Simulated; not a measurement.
Reaction (redistribution): `N[SiH2][CH2][GeH3]` + `[CH3][In]([F])[Cl]` → `[CH3][In]([F])[GeH3]` + `N[SiH2]CCl`

Computed with an electronic-structure code on PBE0-D4/def2-TZVP structures; ΔE is electronic, products minus reactants. CBS: MP2 limit from def2 TZ/QZ plus the TZ coupled-cluster correction, frozen cores. DFT in def2-TZVPP. B3LYP here is the variant with VWN-RPA as its local correlation; programs differ in this. Elements past krypton have def2 core potentials. For Ge, In outer-core shells are correlated without core-valence functions, which leaves a few kJ/mol of doubt a bond. Scalar relativity is left out up to krypton. One conformer a species, not always the lowest.

Is it downhill or uphill in electronic energy at CCSD(T)/CBS, and by how much? (Best estimate.)

Computed: Uphill: ΔE = +1.31 eV.

What do these levels give: PBE-D4, r2SCAN-D4, ωB97M-V, PBE, B3LYP, MP2/def2-TZVPP, SCS-MP2/def2-TZVPP, CCSD/def2-TZVPP, HF/def2-QZVPP, SCS-MP2/def2-QZVPP, HF/CBS(def2), CCSD/CBS(def2)? (Best estimate.)

Computed: PBE-D4 1.14, r2SCAN-D4 1.28, ωB97M-V 1.28, PBE 1.12, B3LYP 1.18, MP2/def2-TZVPP 1.39, SCS-MP2/def2-TZVPP 1.36, CCSD/def2-TZVPP 1.34, HF/def2-QZVPP 1.45, SCS-MP2/def2-QZVPP 1.36, HF/CBS(def2) 1.44, CCSD/CBS(def2) 1.32 eV.

Largest T1 diagnostic among the species: 0.014.

The D4 term adds +0.04 eV with B3LYP and +0.02 eV with PBE0; it sums over pairs of atoms, weighted by their polarisabilities, and B3LYP, whose exchange is more repulsive, gets the larger term. From PBE to PBE0 (25 % exact exchange), in def2-TZVPP and without D4, ΔE moves by +0.09 eV. In def2-TZVPP, CCSD(T) changes the Hartree–Fock value by −0.11 eV (the triples alone add −0.00 eV) and MP2 changes it by −0.06 eV.

Wall-clock times of runs on species here (7 to 13 atoms): PBE-D4/def2-TZVPP single point (4 runs), 2 to 2.7 s each; B97M-V/def2-TZVPP single point (3 runs), 6 to 9 s each; MP2/def2-QZVPP single point (4 runs), 11 to 34 s each; CCSD(T)/def2-TZVPP single point (4 runs), 60 s to 4.6 min each. They ran on 2 to 4 threads of Arm Neoverse V2 or Intel Xeon 6975P-C (where recorded). Some hosts were shared, so the times are rough. The program was a development build.
